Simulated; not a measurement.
Several starts with the same atoms were relaxed. In2Cl4. Multiplicity 1 throughout.

Method: B3LYP (VWN5)-D3(BJ)/def2-TZVP with def2 ECPs, restricted.

```json
[
 {"": "A", "start": "trans-bent", "first stationary point": "not proven a minimum", "final structure": "network as at the start; planar, 5 bonds (4 Cl with 1 neighbour, 2 In with 3 neighbours) [Cl][In]([Cl])[In]([Cl])[Cl]; against C: another conformation, Cl–In–In–Cl torsions 0/180° against 90°", "point group": "D2h", "ΔE (kcal/mol)": "1.0"},
 {"": "B", "start": "two monomers face to face", "first stationary point": "very flat minimum", "final structure": "three-dimensional, 5 bonds (4 Cl with 1 neighbour, 2 In with 3 neighbours) [Cl][In]([Cl])[In]([Cl])[Cl]", "point group": "D2d", "ΔE (kcal/mol)": "0.0"},
 {"": "C", "start": "direct bond, ends staggered", "first stationary point": "very flat minimum", "final structure": "network as at the start; three-dimensional, 5 bonds (4 Cl with 1 neighbour, 2 In with 3 neighbours) [Cl][In]([Cl])[In]([Cl])[Cl]", "point group": "D2d", "ΔE (kcal/mol)": "0.0"},
 {"": "D", "start": "direct bond, ends eclipsed", "first stationary point": "not proven a minimum", "final structure": "network as at the start; planar, 5 bonds (4 Cl with 1 neighbour, 2 In with 3 neighbours) [Cl][In]([Cl])[In]([Cl])[Cl]; against C: another conformation, Cl–In–In–Cl torsions 0/180° against 90°", "point group": "D2h", "ΔE (kcal/mol)": "1.0"}
]
```

ΔE is the electronic energy of the final structure above the lowest one found. Bonds are judged by distance (1.2 times the sum of covalent radii, 1.32 for bridging hydrogen, 1.5 where pieces are held stiffly; atoms across a flat four-ring of two O, N, S or halogen bridges, and doubly bridged s-block atoms, are not joined). A few starts can't show that the lowest structure is among them.
Spin–orbit coupling is left out, which matters for heavy atoms.
